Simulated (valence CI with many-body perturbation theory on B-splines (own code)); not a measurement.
Values are calculated unless marked as measured or tabulated.
## Ru39+: what the settings do

Method: configuration interaction combined with many-body perturbation theory (CI+MBPT): three valence electrons over a frozen Dirac-Fock core [He], a basis of 6 s, 6 p, 5 d, 3 f, 1 g functions for each j, with the one-electron correlation potential Σ1, the two-electron term Σ2, the three-electron term Σ3, Breit, model QED; selected CI, second order for the rest, scaled by the run's own slope (own B-spline code, finite nucleus).

The last digits are not significant, and no measured levels were compared; by estimate large intervals hold to a few tenths of a per cent, small ones and those within an open d or f shell to about a per cent.

The reference run has the lowest level (2s^2 2p1/2) J=1/2 and an ionisation energy of 5863.51 eV. Its largest variational space holds 4197 state functions.

Levels are named by their leading jj configuration (3d3/2^4 stands for four electrons in 3d with j = 3/2), which in mixed levels can hold well under half, so a name can repeat and another be missing. Letters in brackets count levels of one name in rising energy.

Changed runs:
A. highest l with Σ1, explicit Σ2 and valence Breit (higher l get mean screening factors) 3 → 2
B. size limit of the variational space 10000 → 1500
C. highest l in the core sums 6 → 3
D. scale of Σ2 1 → 3 (bad on purpose)

Excitation energies of the reference run in cm⁻¹, and shifts in cm⁻¹:

```csv
Level,Reference,A,B,C,D
(2s 2p1/2^2) J=1/2,962871,+7.0,+0.2,-78,-862
(2s^2 2p3/2) J=3/2,1180480,-7.0,-1.4,+10,+21
(2s 2p1/2 2p3/2) J=3/2 [a],1864750,-31,-0.2,-68,-484
(2s 2p1/2 2p3/2) J=5/2,2065000,-5.9,-0.8,-67,-887
(2s 2p1/2 2p3/2) J=3/2 [b],2390600,+43,-1.2,-68,-2579
(2s 2p1/2 2p3/2) J=1/2,2424720,+43,+0.6,-68,-4475
(2s 2p3/2^2) J=5/2,3197090,+5.9,-1.1,-57,-902
(2p1/2^2 2p3/2) J=3/2,3464020,+27,-1.4,-146,-5527
(2s 2p3/2^2) J=1/2,3662290,+62,+0.3,-57,-1267
(2s 2p3/2^2) J=3/2,3671770,+46,-2.4,-57,-4592
(2p1/2 2p3/2^2) J=3/2,4458690,-2.2,-1.7,-137,-5517
(2p1/2 2p3/2^2) J=5/2,4590180,+39,-3.8,-137,-4867
Ionisation energy (eV),5863.51,-0.0057,+3e-05,+0.01,-0.14
```

Timing: 5 timed runs behind this took 2.4 to 5.2 s of wall time each (median 4.5 s), on one thread of Arm Neoverse V2. The hosts were shared with other jobs, which can slow a run.
